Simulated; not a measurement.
The multiplicity was assumed; other spin states weren't computed.

B3LYP has the VWN-RPA correlation part, as in Gaussian. 

Cartesian coordinates (Å):
```xyz
25

Cr    -0.0001     0.0000     0.0085
C      1.2158    -0.0037     1.8051
H      2.3072    -0.0063     1.8000
C      0.3803     1.1524     1.8068
H      0.7202     2.1896     1.8038
C     -0.9773     0.7149     1.8088
H     -1.8588     1.3585     1.8072
C     -0.9808    -0.7115     1.8082
H     -1.8654    -1.3508     1.8062
C      0.3746    -1.1556     1.8060
H      0.7094    -2.1945     1.8023
C      1.6279     0.0013    -1.3881
H      2.7071     0.0017    -1.1928
C      1.0133     1.2755    -1.3906
H      1.6853     2.1195    -1.1927
C     -0.3652     1.5894    -1.3909
H     -0.6052     2.6408    -1.1909
C     -1.4705     0.7073    -1.3852
H     -2.4423     1.1753    -1.1867
C     -1.4699    -0.7076    -1.3857
H     -2.4413    -1.1767    -1.1877
C     -0.3637    -1.5886    -1.3922
H     -0.6027    -2.6405    -1.1931
C      1.0145    -1.2735    -1.3917
H      1.6872    -2.1170    -1.1945
```
Charge 0, multiplicity 1.

### Question
What dipole moment, charge on the central atom (Mulliken) and HOMO does B3LYP-D3(BJ)/def2-TZVP // r2SCAN-D4/def2-SVP give?

### Answer

| Item | Result |
|---|---|
| dipole moment | 0.55 D |
| charge on the central atom (Mulliken) | 0.32 e |
| HOMO | -4.65 eV |
